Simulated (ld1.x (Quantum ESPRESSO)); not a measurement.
**Scattering properties, ultrasoft potential for Am**

americium, ultrasoft, made with ld1.x (Quantum ESPRESSO) 7.5 (PW91, non-relativistic). Core [Xe] 4f14 5d10, reference 5f7 6s2 6p6 6d0 7s2 7p0. Waves: 6s (bound): rcut 2.10, rcutus 2.35 bohr; 7s (bound): rcut 2.10, rcutus 2.35 bohr; 6p (bound): rcut 3.30, rcutus 3.60 bohr; 7p (bound, empty): rcut 3.30, rcutus 3.60 bohr; 6d (bound, empty): rcut 2.10, rcutus 2.70 bohr; 6d channel at 3.6 Ry: rcut 2.10, rcutus 2.70 bohr; 5f (bound): rcut 1.30, rcutus 1.45 bohr; 5f channel at 3.55 Ry: rcut 1.30, rcutus 1.45 bohr. Local part: all-electron potential smoothed inside 3.55 bohr (lloc = -1). Core correction: none. Augmentation charge: PSQ, radius 1.05 bohr.

The phase is arctan(r·u′/u) with u = r·R(r), unwrapped; energies in Ry, scanned from -5 to 5 Ry. A pole is an energy at which the radial function vanishes at the test radius. The pseudo phase is shifted by a multiple of π to meet the all-electron one at the reference energy, and phase errors are pseudo minus all-electron; the curves can meet again beyond the range given. Levels narrower than the energy grid can be missing from the lists of poles.

| channel | radius (bohr) | reference energy (Ry) | poles, all-electron | poles, pseudo | unbroken range about the reference energy with phases within 0.05 rad | phase error 1 Ry above the reference energy (rad) |
| --- | --- | --- | --- | --- | --- | --- |
| s | 3.92 | -0.24 | -2.62, 1.05 | -2.62, 1.02, 4.32 | below 2.1 | -0.004 |
| p | 3.92 | -0.10 | -1.54, 1.73 | -1.54, 1.00 | below 0.2 | -0.165 |
| d | 3.92 | -0.20 | 0.11, 3.18 | 0.11, 3.18 | the whole range | +0.001 |
| f | 3.92 | -0.68 | -0.67, 1.98 | -0.67, 2.00 | below 0.7 | +0.008 |

Phases in the s channel:

| E (Ry) | all-electron | pseudo |
| --- | --- | --- |
| -5.00 | 1.449 | 1.449 |
| -4.74 | 1.445 | 1.445 |
| -4.48 | 1.441 | 1.441 |
| -4.22 | 1.436 | 1.436 |
| -3.96 | 1.431 | 1.431 |
| -3.70 | 1.425 | 1.425 |
| -3.44 | 1.417 | 1.417 |
| -3.18 | 1.408 | 1.408 |
| -2.92 | 1.394 | 1.393 |
| -2.66 | 1.155 | 1.155 |
| -2.40 | -1.742 | -1.742 |
| -2.14 | -1.763 | -1.763 |
| -1.88 | -1.784 | -1.784 |
| -1.62 | -1.808 | -1.808 |
| -1.36 | -1.841 | -1.842 |
| -1.10 | -1.890 | -1.891 |
| -0.84 | -1.971 | -1.972 |
| -0.58 | -2.135 | -2.135 |
| -0.32 | -2.587 | -2.587 |
| -0.06 | -3.714 | -3.715 |
| 0.20 | -4.329 | -4.331 |
| 0.46 | -4.536 | -4.539 |
| 0.72 | -4.636 | -4.639 |
| 0.98 | -4.698 | -4.703 |
| 1.24 | -4.745 | -4.753 |
| 1.50 | -4.786 | -4.798 |
| 1.76 | -4.827 | -4.850 |
| 2.02 | -4.877 | -4.920 |
| 2.28 | -4.946 | -5.048 |
| 2.54 | -5.065 | -5.412 |
| 2.80 | -5.342 | -6.759 |
| 3.06 | -6.228 | -7.468 |
| 3.32 | -7.208 | -7.655 |
| 3.58 | -7.517 | -7.739 |
| 3.84 | -7.642 | -7.790 |
| 4.10 | -7.709 | -7.827 |
| 4.36 | -7.752 | -7.859 |
| 4.62 | -7.783 | -7.888 |
| 4.88 | -7.807 | -7.921 |

Time and hardware: the calculation behind this took 4.4 s of wall time on one thread (processor not recorded).
